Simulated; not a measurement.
Results of a calculation; reference values are marked as such.
No81+, configuration [Ar] 3d3.

Code: a radial shooting solver on a logarithmic mesh with Libxc functionals. Model: scalar-relativistic Kohn-Sham, exchange-only LDA, spin-polarised, spherical densities, point nucleus; open shells are filled with parallel spins first (spin-orbit coupling, left out, can overturn this in heavy ions).

Energy parts (eV):
total: -775456.21
kinetic: 1011373.10
electron-nucleus: -1854303.61
Hartree: 75151.85
exchange: -7677.54

Orbitals (lengths in bohr, moments of r in powers of bohr; <r^-3> diverges for s and p1/2):
[
 {"orbital": "1s up", "occ.": "1", "eigenvalue (eV)": "-157472.5", "<r^-3>": "-"},
 {"orbital": "1s down", "occ.": "1", "eigenvalue (eV)": "-157471.8", "<r^-3>": "-"},
 {"orbital": "2s up", "occ.": "1", "eigenvalue (eV)": "-36245.71", "<r^-3>": "-"},
 {"orbital": "2s down", "occ.": "1", "eigenvalue (eV)": "-36223.95", "<r^-3>": "-"},
 {"orbital": "2p up", "occ.": "3", "eigenvalue (eV)": "-30204.74", "<r^-3>": "75720"},
 {"orbital": "2p down", "occ.": "3", "eigenvalue (eV)": "-30184.64", "<r^-3>": "75820"},
 {"orbital": "3s up", "occ.": "1", "eigenvalue (eV)": "-13894.52", "<r^-3>": "-"},
 {"orbital": "3s down", "occ.": "1", "eigenvalue (eV)": "-13864.50", "<r^-3>": "-"},
 {"orbital": "3p up", "occ.": "3", "eigenvalue (eV)": "-12196.06", "<r^-3>": "21530"},
 {"orbital": "3p down", "occ.": "3", "eigenvalue (eV)": "-12167.75", "<r^-3>": "21460"},
 {"orbital": "3d up", "occ.": "3", "eigenvalue (eV)": "-11143.68", "<r^-3>": "2196"},
 {"orbital": "3d down", "occ.": "0", "eigenvalue (eV)": "-11109.02", "<r^-3>": "2192"},
 {"orbital": "4s up", "occ.": "0", "eigenvalue (eV)": "-7167.793", "<r^-3>": "-"},
 {"orbital": "4s down", "occ.": "0", "eigenvalue (eV)": "-7156.061", "<r^-3>": "-"},
 {"orbital": "4p up", "occ.": "0", "eigenvalue (eV)": "-6501.695", "<r^-3>": "8514"},
 {"orbital": "4p down", "occ.": "0", "eigenvalue (eV)": "-6490.910", "<r^-3>": "8487"}
]

The highest occupied level is 3d up at -11143.7 eV. Summed over all electrons, <r^2> = 0.2096 bohr^2, which gives a Langevin (diamagnetic) susceptibility term of -0.166 x 10^-6 cm^3/mol. Spin moment in Bohr magnetons: 3. The density falls to 0.001 e/bohr^3 at r = 0.43 bohr. For comparison, the ionisation energy in NIST's Atomic Spectra Database is 11410 eV (theoretical). In exact Kohn-Sham theory the highest level is minus the ionisation energy, but local and semilocal functionals leave it too shallow, through self-interaction and a potential that decays too fast; potentials with the right tail come closer.

Run time: the run behind this took 0.16 s on one thread (processor not recorded).
